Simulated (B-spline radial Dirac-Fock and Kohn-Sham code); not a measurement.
Electron momentum distribution of Db⁹⁸⁺: Compton profiles

System: Db⁹⁸⁺ in the configuration [He] 2s2 2p3 (predicted ground configuration).

Input file task.json (cfg lists n, l and occupation; rrms is the nuclear radius in fm):

```json
{"items": [{
  "Z": 105,
  "q": 98,
  "cfg": [[1, 0, 2], [2, 0, 2], [2, 1, 3]],
  "A": 268,
  "rrms": 5.9599,
  "do": ["scatter"],
  "s": [0.0, 0.05, 0.1, 0.15, 0.2, 0.25, 0.3, 0.35, 0.4, 0.45, 0.5, 0.6, 0.7, 0.8, 0.9, 1.0, 1.1, 1.2, 1.4, 1.6, 1.8, 2.0, 2.5, 3.0, 3.5, 4.0, 5.0, 6.0],
  "pz": [0, 0.1, 0.2, 0.3, 0.4, 0.5, 0.6, 0.8, 1.0, 1.2, 1.4, 1.6, 1.8, 2.0, 2.5, 3.0, 4.0, 5.0, 7.0, 10.0, 15.0, 20.0, 30.0, 40.0, 60.0, 100.0],
  "hv_scatter": [2000, 5000, 8047.8, 10000, 17479.3, 30000, 100000, 200000]
}]}
```

Launch: `python xray_run.py task.json out`

Calculated with an atomic code on a B-spline grid, using the impulse approximation on configuration-average Dirac-Fock orbitals. pz is in atomic units of momentum; subshell profiles are per electron, for a selection of subshells; open shells are spread over both j values by their weights.

| pz | J total | J 1s1/2 | J 2s1/2 | J 2p3/2 |
| --- | --- | --- | --- | --- |
| 0 | 0.08864 | 0.00589 | 0.0210 | 0.0125 |
| 1.6 | 0.08844 | 0.00589 | 0.0209 | 0.0125 |
| 1.8 | 0.08838 | 0.00589 | 0.0208 | 0.0125 |
| 2 | 0.08832 | 0.00589 | 0.0208 | 0.0125 |
| 2.5 | 0.08814 | 0.00589 | 0.0207 | 0.0125 |
| 3 | 0.08792 | 0.00588 | 0.0206 | 0.0125 |
| 4 | 0.08736 | 0.00588 | 0.0203 | 0.0125 |
| 5 | 0.08665 | 0.00587 | 0.0200 | 0.0125 |
| 7 | 0.08479 | 0.00584 | 0.0191 | 0.0125 |
| 10 | 0.08099 | 0.00579 | 0.0174 | 0.0124 |
| 15 | 0.07256 | 0.00566 | 0.0139 | 0.0119 |
| 20 | 0.06262 | 0.00548 | 0.0102 | 0.0110 |
| 30 | 0.04308 | 0.00503 | 0.00448 | 0.00818 |
| 40 | 0.02849 | 0.00449 | 0.00167 | 0.00520 |
| 60 | 0.01378 | 0.00335 | 0.000520 | 0.00167 |
| 100 | 0.005040 | 0.00166 | 0.000417 | 0.000175 |

J(0) = 0.08864. The 2s1/2 subshell gives the largest part, 47 %.

Mean momentum ⟨p⟩ by subshell (a.u.): 1s1/2 149, 2s1/2 53.9, 2p1/2 68.6, 2p3/2 50.0.
